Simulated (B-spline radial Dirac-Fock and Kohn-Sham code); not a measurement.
## Electron momentum distribution of U¹⁴⁺: Compton profiles

System: the U¹⁴⁺ ion, configuration [Xe] 4f14 5d10.

Level of theory: the impulse approximation on relativistic Hartree-Fock (Dirac-Fock) wave functions, averaged over the configuration; a B-spline atomic structure program. pz is in atomic units of momentum; subshell profiles are per electron, for a selection of subshells; open shells are spread over both j values by their weights.

| pz | J total | J 4p1/2 | J 4d3/2 | J 5p3/2 | J 5d5/2 |
| --- | --- | --- | --- | --- | --- |
| 1.6 | 5.023 | 0.0717 | 0.0588 | 0.141 | 0.134 |
| 1.8 | 4.874 | 0.0714 | 0.0587 | 0.130 | 0.130 |
| 2 | 4.706 | 0.0709 | 0.0587 | 0.117 | 0.124 |
| 2.5 | 4.221 | 0.0691 | 0.0585 | 0.0837 | 0.105 |
| 3 | 3.710 | 0.0664 | 0.0579 | 0.0534 | 0.0796 |
| 4 | 2.879 | 0.0578 | 0.0554 | 0.0196 | 0.0344 |
| 5 | 2.386 | 0.0461 | 0.0503 | 0.0131 | 0.0124 |
| 7 | 1.783 | 0.0228 | 0.0340 | 0.0105 | 0.00635 |
| 10 | 1.087 | 0.00668 | 0.0121 | 0.00236 | 0.00374 |
| 15 | 0.5356 | 0.00488 | 0.00249 | 0.00126 | 0.000550 |
| 20 | 0.3075 | 0.00256 | 0.00225 | 0.000526 | 0.000436 |
| 30 | 0.1242 | 0.000351 | 0.000980 | 9.09e-05 | 0.000192 |
| 40 | 0.05967 | 0.000287 | 0.000275 | 7.98e-05 | 5.04e-05 |
| 60 | 0.01961 | 0.000141 | 2.40e-05 | 2.43e-05 | 3.79e-06 |
| 100 | 0.004634 | 1.92e-05 | < 1e-6 | 1.76e-06 | < 1e-6 |

Question: What is the peak value J(0), and which subshell contributes most to it?

Answer: J(0) = 5.512. The 5d5/2 subshell gives the largest part, 15 %.

Mean momentum ⟨p⟩ by subshell (a.u.): 1s1/2 111, 2s1/2 39.6, 2p1/2 51.3, 2p3/2 41.3, 3s1/2 19.6, 3p1/2 23.3, 3p3/2 20.3, 3d3/2 24.4, 3d5/2 23.5, 4s1/2 10.5, 4p1/2 11.8, 4p3/2 10.6, 4d3/2 11.9, 4d5/2 11.5, 4f5/2 12.6, 4f7/2 12.4, 5s1/2 5.25, 5p1/2 5.68, 5p3/2 5.16, 5d3/2 5.37, 5d5/2 5.21.

Values without a named source are computed, but for edge energies of neutral atoms, which are taken from tables.
